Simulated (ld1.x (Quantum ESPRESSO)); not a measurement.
**An all-electron radial function and its pseudo partner (uranium)**

Columns: radius, all-electron u(r) and pseudo u(r) of the 5f shell (level -2.92 eV) of uranium in the configuration [Xe] 4f14 5d10 5f3 6s2 6p6 6d1.5 7s1.5 7p0; PBE, scalar-relativistic, TM semilocal scheme, ld1.x (Quantum ESPRESSO) 7.5.

| r (bohr) | all-electron | pseudo |
| --- | --- | --- |
| 0.198 | 0.4007 | -0.0124 |
| 0.395 | 0.1270 | -0.1476 |
| 0.593 | -0.4214 | -0.4645 |
| 0.790 | -0.7473 | -0.7673 |
| 0.988 | -0.8602 | -0.8878 |
| 1.185 | -0.8521 | -0.8637 |
| 1.383 | -0.7892 | -0.7903 |
| 1.580 | -0.7069 | -0.7069 |
| 1.778 | -0.6211 | -0.6211 |
| 1.975 | -0.5406 | -0.5406 |
| 2.173 | -0.4678 | -0.4678 |
| 2.370 | -0.4045 | -0.4045 |
| 2.568 | -0.3497 | -0.3497 |
| 2.765 | -0.3030 | -0.3030 |
| 2.963 | -0.2631 | -0.2631 |
| 3.160 | -0.2293 | -0.2293 |
| 3.358 | -0.2003 | -0.2003 |
| 3.555 | -0.1756 | -0.1756 |
| 3.753 | -0.1543 | -0.1543 |
| 3.950 | -0.1360 | -0.1360 |
| 4.148 | -0.1201 | -0.1201 |
| 4.345 | -0.1063 | -0.1063 |
| 4.542 | -0.0942 | -0.0942 |
| 4.740 | -0.0836 | -0.0836 |
| 4.938 | -0.0742 | -0.0742 |
| 5.135 | -0.0660 | -0.0660 |

How many radial nodes do the two functions have?

The all-electron 5f function has n − l − 1 = 1; the pseudo-wave has 0, since the states of the same l below it are removed with the core.

At about which radius was the pseudo-wave matched?

1.60 bohr, where the columns begin to agree (steps of 0.20 bohr).

Is the pseudo-wave norm-conserving?

Yes: the TM semilocal scheme keeps the norm inside the radius equal to the all-electron one, which fixes the energy derivative of the logarithmic derivative at the level.

The run behind this took 2.7 s (wall time) on one thread (processor not recorded).
